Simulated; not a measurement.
Problem. The copernicium ion Cn8+ is in [Rn] 5f14 6d4. Method: scalar-relativistic Kohn-Sham, BLYP, spin-polarised, spherical densities, finite nucleus; Fermi nuclear charge, rms radius of each element as measured or else 0.836 A^(1/3) + 0.57 fm; computed with a radial shooting solver on a logarithmic mesh with Libxc functionals. Open shells are filled with parallel spins first. One electron is removed from 6d, 6s, 5f, 6p in turn, with full relaxation. Which removal costs least, and what does each cost?

Solution. 6d 119.14 eV; 6p 178.14 eV; 5f 198.33 eV; 6s 257.51 eV. The 6d electron leaves first.

Cost: 5 timed runs behind this took 0.46 to 0.47 s of wall time each (median 0.47 s), on one thread (processor not recorded).
